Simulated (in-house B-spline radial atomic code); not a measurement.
The outermost shell (largest non-relativistic mean radius) with and without relativity; Dirac values are averaged over j. Computed with an all-electron radial atomic-structure program (B-spline basis): non-relativistic Hartree-Fock and Dirac-Hartree-Fock, averages of the configuration (point nuclei without relativity, finite nuclei with it).

| ion | configuration | outermost shell | radius non-relativistic (bohr) | radius Dirac (bohr) | radius change (%) | level non-relativistic (eV) | level Dirac (eV) | spin-orbit splitting (eV) |
| --- | --- | --- | --- | --- | --- | --- | --- | --- |
| V2+ | [Ar] 3d3 | 3d | 1.2906 | 1.2968 | 0.48548 | -28.990 | -28.803 | 0.0617 |
| Mn2+ | [Ar] 3d5 | 3d | 1.1216 | 1.1268 | 0.46312 | -32.906 | -32.683 | 0.12193 |
| Ni2+ | [Ar] 3d8 | ? | ? | ? | ? | ? | ? | ? |
| Nb2+ | [Kr] 4d3 | 4d | 1.8254 | 1.8462 | 1.141 | -24.547 | -24.166 | 0.17053 |
| Eu2+ | [Xe] 4f7 | ? | ? | ? | ? | ? | ? | ? |
| Md2+ | [Rn] 5f13 | 6p | 1.7093 | 1.5607 | -8.6896 | -42.025 | -48.396 | 17.47 |

**Question.** Fill in the row of Ni2+.

**Answer.** outermost shell: 3d; radius non-relativistic (bohr): 0.94582; radius Dirac (bohr): 0.95012; radius change (%): 0.45466; level non-relativistic (eV): -38.322; level Dirac (eV): -38.031; spin-orbit splitting (eV): 0.27476.

**Question.** Fill in the row of Eu2+.

**Answer.** outermost shell: 5p; radius non-relativistic (bohr): 1.6781; radius Dirac (bohr): 1.6326; radius change (%): -2.712; level non-relativistic (eV): -41.700; level Dirac (eV): -43.005; spin-orbit splitting (eV): 4.0739.

**Question.** Which member changes most?

**Answer.** Mendelevium (Md2+): its 6p shell contracts by 8.7 %.

Timing: 12 timed runs behind this took 0.05 to 2.3 s of wall time each (median 0.75 s), on one thread (processor not recorded).
